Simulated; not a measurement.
The structure below was handed to an optimiser as a first guess. S4Si2, start arrangement: ladder, atoms in the order Si-Si-S-S-S-S.

```xyz
6

Si    -1.0533    -2.1067     0.0000
Si     1.0533    -2.1067     0.0000
S      1.0533     0.0000     0.0000
S     -1.0533     0.0000     0.0000
S     -1.0533     2.1067     0.0000
S      1.0533     2.1067     0.0000
```
Charge 0, spin multiplicity 1.

The numbers are results of PBE0-D3(BJ)/def2-TZVP, restricted as run, not measurements.

After 9 energy evaluations the energy has fallen by 62.6 kcal/mol and it ends as a unit of S2Si2 + S2 held by two equal long contacts, S3···S6 and S4···S5, of 2.89 Å. Against the start: No longer counted as bonds: S3–S6 (2.11 → 2.89 Å), S4–S5 (2.11 → 2.89 Å). The end point (C2v): saddle of order 2, 76i, 50i cm⁻¹. The lowest imaginary mode moves all six atoms in the plane, S5 and S6 most. The symmetry of the start probably held the run here.

Final geometry:
```xyz
6

Si    -1.2662    -2.3921     0.0000
Si     1.2662    -2.3921     0.0000
S      1.0411    -0.2486     0.0000
S     -1.0411    -0.2486     0.0000
S     -0.9547     2.6408     0.0000
S      0.9547     2.6408     0.0000
```

The multiplicity was held at 1; other spin states were not compared, and one may lie lower. Bonds are judged by distance (1.2 times the sum of covalent radii, 1.32 for bridging hydrogen, 1.5 where pieces are held stiffly; atoms across a flat four-ring of two O, N, S or halogen bridges, and doubly bridged s-block atoms, are not joined).
